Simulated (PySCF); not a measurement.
C5H8O2S.
Numbering: `[CH3:1][S:2](=[O:3])(=[O:4])[CH2:5][CH:6]1[CH:7]=[CH:8]1`

NICS is the negative of the GIAO shielding at a point without a nucleus: at the ring centre (0) and 1 Å above and below it (1); zz is the component along the ring normal. Level: GIAO PBE0/pcSseg-1 (PySCF, non-relativistic, gas phase) on the GFN2-xTB geometry, one conformer.

Ring bond lengths (Å), with Mayer bond orders in brackets: C6–C7 1.504 (0.92), C7–C8 1.298 (1.72), C8–C6 1.501 (0.93).

What do the NICS probes read (ppm)?

```tsv
ring	type	NICS(0)	NICS(1), two faces	NICS(1)zz, two faces	rms pucker (Å)	centre to ring atoms, mean (Å)
C6–C7–C8	3-membered carbocycle; formal bonds 1 double, 2 single	-30.5	-7.5 / -7.9	-15.1 / -17.8	0.00	0.83
```

What do they say, and how far can they be read as aromaticity?

- C6–C7–C8: mean NICS(1)zz -16.4 ppm, shielded. C6 has four or more neighbours, so the value isn't read as a sign of a π ring current. NICS(0) lies 23 ppm below the mean NICS(1).

Shape of the structure used: `[CH3:1][S:2](=[O:3])(=[O:4])[CH2:5][CH:6]1[CH:7]=[CH:8]1`: C1–S2–C5–C6 -56°, S2–C5–C6–C7 -55°.

Timing: the PBE0/pcSseg-1 NMR shielding run behind this (16 atoms in its input) took 26 s of wall time on one thread of Arm Neoverse V2, with a peak memory of 0.82 GiB. The host was shared with other jobs, which can slow a run.
